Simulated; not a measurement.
`FC[S][GaH2]` + NH₃ → `[NH2][GaH2]` + `FCS` at 500 K and 1 bar (ligand exchange at a Ga–S bond).

Gas-phase electronic energies from the program, PBE0-D4/def2-TZVP geometries. CBS: MP2 limit from def2 TZ/QZ plus the TZ coupled-cluster correction, frozen cores. This one scheme is used for every species. For Ga outer-core shells are correlated without core-valence functions, which leaves a few kJ/mol of doubt a bond. Scalar relativity is left out up to krypton. One conformer a species, not always the lowest.

```
      species  CCSD(T)/CBS energy (Eh)  H − E (kJ/mol)  S (J/(mol·K))
`FC[S][GaH2]`              -2461.97110           159.9          392.6
          NH₃                -56.50880           108.2          211.8
`[NH2][GaH2]`              -1981.05479           130.3          302.1
        `FCS`               -537.40796           130.0          305.7
```

H − E and S are ideal-gas, rigid-rotor, harmonic terms from PBE0-D4/def2-TZVP, for one conformer and one mirror image of each species. 1 Eh = 2625.50 kJ/mol, R = 8.31446 J/(mol·K).

By hand: ΔE, ΔH, ΔS and ΔG.

ΔE = (-1981.05479) + (-537.40796) − (-2461.97110) − (-56.50880) = 0.01715 Eh = 45.0 kJ/mol. Δ(H − E) = 130.3 + 130.0 − 159.9 − 108.2 = -7.8, so ΔH = 37.2 kJ/mol. ΔS = 302.1 + 305.7 − 392.6 − 211.8 = 3.4 J/(mol·K). ΔG = 37.2 − 500 × (3.4)/1000 = 35.5 kJ/mol.

By hand: the equilibrium constant, and the temperature at which ΔG would vanish if ΔH and ΔS stayed fixed.

log₁₀ K = −ΔG/(RT ln 10) = -3.7. ΔG = 0 at ΔH/ΔS = 10941 K, far beyond where these terms or the molecules hold.

The number of gas molecules stays the same, so ΔS is small and ΔH decides. A doubt of 5 kJ/mol in ΔE shifts log₁₀ K by 0.5 here. Other conformers and mirror images would add mixing entropy, several J/(mol·K) or more a flexible species. Modes under 60 cm⁻¹, often nearly free rotors, make the harmonic entropy too high. These are equilibria of isolated gas molecules and say nothing of rates. Largest T1 diagnostic: 0.014 (customary marks: 0.02 for closed shells, 0.045 for open ones).

Wall-clock times of runs on species here (4 to 8 atoms): PBE0-D4/def2-TZVP relaxation (4 runs), 2.3 to 54 s each; PBE0-D4/def2-TZVP vibrational analysis (4 runs), 7.5 to 73 s each. They ran on 2 to 4 threads of various AMD EPYC and Arm Neoverse processors. The hosts were shared, so the times are rough. The program was a development build.
